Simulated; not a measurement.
# Which method gave which barrier?

Saddle point of C$_{2}$H$_{17}$NSi$_{4}$Zn, singlet (Si₄NH₁₁ ([NH2][Si]([SiH3])([SiH3])[SiH3]) + C₂H₆Zn ([CH3][Zn][CH3]) → CH₁₃NSi₄Zn ([CH3][Zn][NH][Si]([SiH3])([SiH3])[SiH3]) + CH₄; bonds formed: Zn1–N5, C2–H4; bonds broken: Zn1–C2, H4–N5), PBE0-D4/def2-TZVP structure:

```csv
atom,x (Å),y (Å),z (Å)
Zn1,-0.9282,0.1810,-1.7872
C2,-2.7739,0.0592,-0.5574
C3,-0.4261,1.1041,-3.4252
H4,-1.5722,-0.6898,-0.2927
N5,-0.3349,-1.1362,-0.3129
Si6,0.7497,-0.5407,0.9132
Si7,0.6919,-1.7663,2.9105
Si8,2.9642,-0.4009,0.1552
Si9,0.0766,1.6642,1.3527
H10,-3.4537,-0.2314,-1.3645
H11,-2.8603,1.1400,-0.4017
H12,-3.1649,-0.4057,0.3546
H13,-0.7977,2.1312,-3.4173
H14,0.6600,1.1293,-3.5363
H15,-0.8477,0.5994,-4.2978
H16,-0.2118,-2.1069,-0.5797
H17,1.1265,-3.1730,2.6799
H18,-0.6862,-1.7932,3.4745
H19,1.6052,-1.1528,3.9142
H20,3.8544,0.1488,1.2148
H21,3.0421,0.4874,-1.0389
H22,3.4743,-1.7451,-0.2366
H23,-0.1314,2.3738,0.0527
H24,1.1398,2.3815,2.1062
H25,-1.1961,1.7424,2.1200
```

Basis: def2-TZVPP, with def2-QZVPP for the basis limit; cores frozen in the correlated methods. The 3s and 3p shells of Cu and Zn are frozen; filled d shells are correlated. Extrapolation: Hartree–Fock as exp(−7.88 √X), correlation as X^−2.97. Four methods, as single points on the PBE0-D4 structures, gave these electronic barriers from the start structure: 22.26, 27.67, 30.16, 40.11 kcal/mol.

**Question.** The methods were, in alphabetical order, HF, MP2, r2SCAN-D4, SPW92. Which gave which? (Judge from chemistry; the calculation decides.)

**Answer.** Computed: SPW92 22.26; r2SCAN-D4 27.67; MP2 30.16; HF 40.11 kcal/mol. For comparison, CCSD(T) at an estimated basis limit (MP2 extrapolated from triple and quadruple zeta, plus CCSD(T) − MP2 in triple zeta) gives 31.04 kcal/mol.

No T1 diagnostic of these runs exceeds 0.015.

The step is the kind of exchange with an N–H group that builds nitride films in atomic layer and chemical vapour deposition. Here a small cluster stands in for the surface site.

Labels in which every atom is bracketed show which atoms are joined, not bond orders.

For scale, one of the runs: CCSD(T)/def2-TZVPP, 563 basis functions, launched by `dft run in.yaml --threads 11 --pin off --events-out ev --progress --plain --max-ram 174080MiB --backend cuda --devices 0, --max-vram 75GiB`. Hardware: 11 CPU threads of an AMD EPYC 7R13 and one NVIDIA H100, shared host. Wall time 44 s; peak host memory 1.6 GiB.
